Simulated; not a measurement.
The numbers below are computed, except where a source is named.
The mean radii <r> (bohr) of the occupied orbitals of an atom or ion are listed with their occupations. Code: a radial shooting solver on a logarithmic mesh with Libxc functionals. Model: Dirac Kohn-Sham, HCTH/407, spin-unpolarised, spherical densities, point nucleus.

| orbital | occ. | <r> |
|---|---|---|
| 1s1/2 | 2 | 0.008653 |
| 2s1/2 | 2 | 0.03559 |
| 2p1/2 | 2 | 0.02723 |
| 2p3/2 | 4 | 0.04196 |
| 3s1/2 | 2 | 0.09574 |
| 3p1/2 | 2 | 0.08836 |
| 3p3/2 | 4 | 0.1147 |
| 3d3/2 | 4 | 0.09739 |
| 3d5/2 | 6 | 0.1042 |
| 4s1/2 | 2 | 0.2060 |
| 4p1/2 | 2 | 0.2018 |
| 4p3/2 | 4 | 0.2492 |
| 4d3/2 | 4 | 0.2399 |
| 4d5/2 | 6 | 0.2517 |
| 4f5/2 | 6 | 0.2304 |
| 4f7/2 | 8 | 0.2359 |
| 5s1/2 | 2 | 0.4040 |
| 5p1/2 | 2 | 0.4098 |
| 5p3/2 | 4 | 0.4996 |
| 5d3/2 | 4 | 0.5215 |
| 5d5/2 | 6 | 0.5462 |
| 6s1/2 | 2 | 0.7972 |
| 6p1/2 | 2 | 0.8406 |
| 5f5/2 | 6 | 0.6046 |
| 5f7/2 | 8 | 0.6186 |
| 6p3/2 | 4 | 1.050 |
| 6d3/2 | 4 | 1.242 |
| 6d5/2 | 6 | 1.317 |
| 7p1/2 | 2 | 1.962 |
| 7p3/2 | 4 | 2.591 |
| 6f5/2 | 2 | 8.683 |

Name the element and its charge. Open shells, if any, fill j = l - 1/2 first.

Answer. Z = 118, oganesson, charge 0: Og in [Rn] 5f14 6d10 7p6 6f2. The 1s radius gives Z: for a bare nucleus <r> = (2 gamma + 1)/(2Z) with gamma = sqrt(1 - (Z/c)^2), 0.008546 bohr for Z = 118, and screening makes it slightly larger (0.008653 here). The occupations add up to 118, and the charge is Z minus that.

Run time: the run behind this took 1.6 s of wall time on one thread (processor not recorded).
